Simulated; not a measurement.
Results of a calculation; reference values are marked as such.
Exchange energies: the exact (Fock) value of the Kohn-Sham orbitals and density-functional approximations, as 100 (|E| - |E exact|)/|E exact|, negative where the magnitude is too small. Species: In+ [Kr] 4d10 5s2; Tc2+ [Kr] 4d5; Cm+ [Rn] 5f7 7s2; Xe [Xe]. Level of theory: non-relativistic Kohn-Sham, exchange-only B88, spin-polarised, spherical densities, point nucleus (a radial shooting solver on a logarithmic mesh with Libxc functionals). Every spin shell is full or empty, so the densities are truly spherical. Functionals are evaluated on that one density, not self-consistently.

| functional | In+ | Tc2+ | Cm+ | Xe |
|---|---|---|---|---|
| exact (hartree) | -153.506 | -124.009 | -462.150 | -178.992 |
| LDA | -4.87 | -5.19 | -3.50 | -4.72 |
| PBEsol | -2.26 | -2.41 | -1.67 | -2.22 |
| PW86 | -0.15 | -0.12 | -0.45 | -0.24 |
| WC | -0.84 | -0.93 | -0.57 | -0.85 |
| EV93 | -0.25 | -0.19 | -0.55 | -0.38 |
| r2SCAN | -0.08 | -0.07 | -0.23 | -0.13 |
| Tao-Mo | -0.78 | -0.77 | -0.83 | -0.83 |
| TASK | -2.24 | -2.32 | -1.71 | -2.21 |
| MVS | +0.08 | +0.05 | +0.03 | +0.05 |

Run times: 4 timed runs behind this took 0.29 to 0.5 s of wall time each, on one thread (processor not recorded).
